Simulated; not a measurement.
cadmium atom (Cd), singlet (core potentials on Cd); HF/def2-SVP.

This input is right and runs as meant.

The input:
Input:
```yaml
crystal:
  periodic: [false, false, false]
  atoms:
    - {symbol: Cd, position_ang: [0.00000000, 0.00000000, 0.00000000]}
basis:
  gaussian:
    orbitals: def2-SVP
hamiltonian:
  xc: hf
```

It converges to -166.84661 Eh.

Edit:
```diff
 crystal:
-  periodic: [false, false, false]
+  periodic: [true, true, true]
   atoms:
```

Question: Predict the outcome of the edited job.

Answer: periodic was left true beside a Gaussian basis. The program stops before any SCF cycle: `Error: YAML parse error: error: line 2 column 3: crystal: missing field 'lattice' (a structure is typed as 'lattice' and 'atoms', a molecule's as 'atoms' in Å alone, or read from a run's directory, 'checkpoint')`.

Edit:
```diff
   xc: hf
+magnetization: {spin_polarized: true, initial_magnetization: 2}
```

Question: What happens when this is run?

Answer: 2 unpaired electrons were typed, another state of the same parity. The run ends without an error, but with the wrong result: -166.75007 Eh against -166.84661 Eh for the correct input (60.58 kcal/mol). Signs: <S^2> 2.00 in place of 0.00.

Edit:
```diff
   xc: hf
+total_charge: 0.5
```

Question: What happens when this is run?

Answer: The charge isn't a whole number. The program stops before any SCF cycle: `Error: invalid value for 'total_charge': a molecule in open space takes a whole number`.

Edit:
```diff
 crystal:
-  periodic: [false, false, false]
   atoms:
```

Question: What does the program do after this edit?

Answer: periodic was left out. The program stops before any SCF cycle: `Error: YAML parse error: error: line 2 column 3: crystal: missing field 'lattice' (a structure is typed as 'lattice' and 'atoms', a molecule's as 'atoms' in Å alone, or read from a run's directory, 'checkpoint')`.
